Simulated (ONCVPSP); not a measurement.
# Configuration tests for palladium (Pd) (ONCV)

* Element: palladium
* Generator: ONCVPSP 4.0.1
* Type: optimised norm-conserving Vanderbilt (ONCV)
* Functional: PW91
* Relativity: scalar-relativistic
* Frozen core: [Ar] 3d10 4s2
* Valence charge: 16
* Reference configuration: 4p6 4d9 5s1
* Partial waves: 5s: rc 2.65 bohr, ncon 4, nbas 9, qcut 3 1/bohr, 2 projectors, debl 0.5 Ha; 4p: rc 1.65 bohr, ncon 3, nbas 6, qcut 9.2 1/bohr, 2 projectors, debl 1.2 Ha; 4d: rc 1.95 bohr, ncon 3, nbas 8, qcut 7.2 1/bohr, 2 projectors, debl 3 Ha
* Local potential: polynomial inside 1.35 bohr (lpopt 5, dvloc0 -1 Ha)
* Core correction: Teter function, fcfact 2.25, rcfact 1.4

In the p channel the program set the typed energies aside and used -2.004, 0.250 Ha.

Energies are relative to the spin-unpolarised reference configuration 4p6 4d9 5s1; without spin polarisation the order of configurations can differ from experiment. Not all tests gave a result: 1 of 4 tests not solved or not reliable.

```json
{"valence configuration": "4p6 4d10 5s0", "charge": "0", "ΔE all-electron (eV)": "-1.505", "error AE − PS (meV)": "-8.4"}
{"valence configuration": "4p6 4d9 5s0", "charge": "+1", "ΔE all-electron (eV)": "7.680", "error AE − PS (meV)": "-8.1"}
{"valence configuration": "4p6 4d8 5s0", "charge": "+2", "ΔE all-electron (eV)": "28.575", "error AE − PS (meV)": "+4.0"}
```

Levels in the configuration 4p6 4d10 5s0:

| level | all-electron (eV) | pseudo (eV) |
| --- | --- | --- |
| 4p | -51.267 | -51.214 |
| 4d | -4.112 | -4.112 |

Note: ghosts flagged at negative energy: s at -118.5 eV; GHOST(+) flags only above 600 eV. A true bound ghost makes a file unfit for plane-wave use.

Time and hardware: the ONCVPSP run behind this took 4.4 s on one thread (processor not recorded).
